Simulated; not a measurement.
Reactions of `C[Si](O)(Br)O[SiH3]`.

Computed with an electronic-structure code on PBE0-D4/def2-TZVP structures; ΔE is electronic, products minus reactants. CCSD(T)/CBS adds triple-zeta CCSD(T) − MP2 to the extrapolated MP2 energy (def2 sets, frozen cores). DFT in def2-TZVPP. For As, Br, Ga, Ge outer-core shells are correlated without core-valence functions, which leaves a few kJ/mol of doubt a bond. Scalar relativity is left out up to krypton. One conformer a species, not always the lowest.

```
                                                                                  reaction  ωB97X-V (kJ/mol)  PBE-D4 (kJ/mol)
                `C[Si](O)(Br)O[SiH3]` + `F[SiH](S)S` → `CS[SiH](F)S` + `O[SiH](Br)O[SiH3]`                65               64
                      `C[Si](O)(Br)O[SiH3]` + `N[AsH2]` → `N[AsH][SiH3]` + `C[Si](O)(O)Br`                80               58
                         `C[Si](O)(Br)O[SiH3]` + `CC=N` → `C/C=N\[SiH3]` + `C[Si](O)(O)Br`                74               62
                   `C[Si](O)(Br)O[SiH3]` + `FC1COC1` → `FC1([SiH3])COC1` + `C[Si](O)(O)Br`               123              108
`C[Si](O)(Br)O[SiH3]` + `O[SiH](F)O[SiH2]Cl` → `CO[SiH](F)O[SiH2]Cl` + `O[SiH](Br)O[SiH3]`               112              116
                `C[Si](O)(Br)O[SiH3]` + `[OH][GaH2]` → `[SiH3][O][GaH2]` + `C[Si](O)(O)Br`                 4                4
                       `C[Si](O)(Br)O[SiH3]` + silanol → `O[SiH2][SiH3]` + `C[Si](O)(O)Br`               108               82
                           `C[Si](O)(Br)O[SiH3]` + GeH₄ → `[SiH3][GeH3]` + `C[Si](O)(O)Br`                87               65
```

(1) Give the CCSD(T)/CBS values in the same order. (Estimate.)

Largest T1 diagnostic: 0.015, for `[OH][GaH2]`.

Results:

(1) The program gave: 66, 80, 77, 125, 118, 6, 112, 88 kJ/mol.

Wall times of runs on species here (5 to 13 atoms): PBE-D4/def2-TZVPP single point (19 runs), 0.8 to 17 s each on 2 to 4 threads, plus one NVIDIA H100 GPU for 3 of the runs; PBE0-D4/def2-TZVP vibrational analysis (15 runs), 17 s to 3 min each on 2 to 4 threads, plus one NVIDIA H100 GPU for one of the runs. They ran on various AMD EPYC, Arm Neoverse and Intel Xeon processors (where recorded). Some hosts and some GPUs were shared with other jobs. The program was a development build.
